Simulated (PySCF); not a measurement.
**ORD: SMILES [SiH3]C[Si]1(Cl)P[SiH2]P1, CH₉ClP₂Si₃**

Molfile (atoms numbered from 1):
```
CH9ClP2Si3
     RDKit          3D

 16 16  0  0  0  0  0  0  0  0999 V2000
   -2.7891    0.0666   -0.1751 Si  0  0  0  0  0  4  0  0  0  0  0  0
   -1.2094   -0.9861    0.0048 C   0  0  0  0  0  0  0  0  0  0  0  0
    0.1511   -0.1777    1.0570 Si  0  0  0  0  0  4  0  0  0  0  0  0
   -0.4888    0.0937    2.9624 Cl  0  0  0  0  0  0  0  0  0  0  0  0
    2.1542   -1.2762    1.0648 P   0  0  0  0  0  0  0  0  0  0  0  0
    2.8607    0.6286    0.0580 Si  0  0  0  0  0  4  0  0  0  0  0  0
    0.8890    1.7475    0.0738 P   0  0  0  0  0  0  0  0  0  0  0  0
   -3.7053   -0.6722   -1.0471 H   0  0  0  0  0  0  0  0  0  0  0  0
   -2.4392    1.3514   -0.7766 H   0  0  0  0  0  0  0  0  0  0  0  0
   -3.3925    0.2493    1.1429 H   0  0  0  0  0  0  0  0  0  0  0  0
   -1.4605   -1.9503    0.4440 H   0  0  0  0  0  0  0  0  0  0  0  0
   -0.8068   -1.1903   -0.9868 H   0  0  0  0  0  0  0  0  0  0  0  0
    1.8989   -1.9559   -0.1115 H   0  0  0  0  0  0  0  0  0  0  0  0
    3.2934    0.4219   -1.3235 H   0  0  0  0  0  0  0  0  0  0  0  0
    3.9012    1.2552    0.8704 H   0  0  0  0  0  0  0  0  0  0  0  0
    1.1354    2.4035    1.2661 H   0  0  0  0  0  0  0  0  0  0  0  0
  1  2  1  0
  2  3  1  0
  3  4  1  0
  3  5  1  0
  5  6  1  0
  6  7  1  0
  7  3  1  0
  1  8  1  0
  1  9  1  0
  1 10  1  0
  2 11  1  0
  2 12  1  0
  5 13  1  0
  6 14  1  0
  6 15  1  0
  7 16  1  0
M  END
```

Level of theory: PySCF 2.14.0, TDDFT B3LYP/def2-SVPD circular dichroism and optical rotation, one conformer, gas phase. Geometry: GFN2-xTB.

States above about 6.5 eV lie in this functional's continuum (it starts at minus the energy of the highest occupied orbital, well below the true ionisation energy for most functionals) and depend on the basis. No stereocentre is labelled: unless the shape is locked (an allene, a helicene, a hindered biaryl), the mirror image is equally populated and a measured rotation or CD is zero. Singlets 14 and 15 lie within 0.01 eV of each other, so their separate moments and overlaps can depend on how they mix.

Task: Give the optical rotatory dispersion at 633, 589.3, 546, 436, 405, 365, 355 nm.

Result: [α] in deg dm⁻¹ (g/mL)⁻¹:
| λ (nm) | origin-invariant length gauge | modified velocity gauge | length gauge (centre of mass) | isotropic polarisability (au) |
| --- | --- | --- | --- | --- |
| 633 | -67.0 | -58.4 | -67.3 | 163.9 |
| 589.3 | -83.1 | -72.9 | -83.4 | 164.8 |
| 546 | -106.2 | -93.8 | -106.6 | 166.0 |
| 436 | -252.5 | -229.7 | -253.2 | 170.9 |
| 405 | -360.9 | -332.4 | -361.8 | 173.3 |
| 365 | -664.9 | -623.9 | -666.1 | 177.4 |
| 355 | -806.7 | -761.0 | -808.1 | 178.7 |

Task: And for the mirror image at 589.3 nm?

Result: +83.1 deg dm⁻¹ (g/mL)⁻¹ (origin-invariant length gauge): the same size and the opposite sign.

Task: What is the molar rotation [Φ] = [α]·M/100 of the geometry above at 589.3 nm?

Result: With M = 202.74 g/mol, -168.4 deg cm² dmol⁻¹ (origin-invariant length gauge).

The first excitation lies at 4.50 eV (276 nm) with R = -22.0 × 10⁻⁴⁰ esu² cm² (velocity form).

Run time: the PySCF run behind this (16 atoms in its input) took 2.9 min of wall time on one thread of Arm Neoverse V1, with a peak memory of 1.1 GiB. The host was shared, so the time is rough.
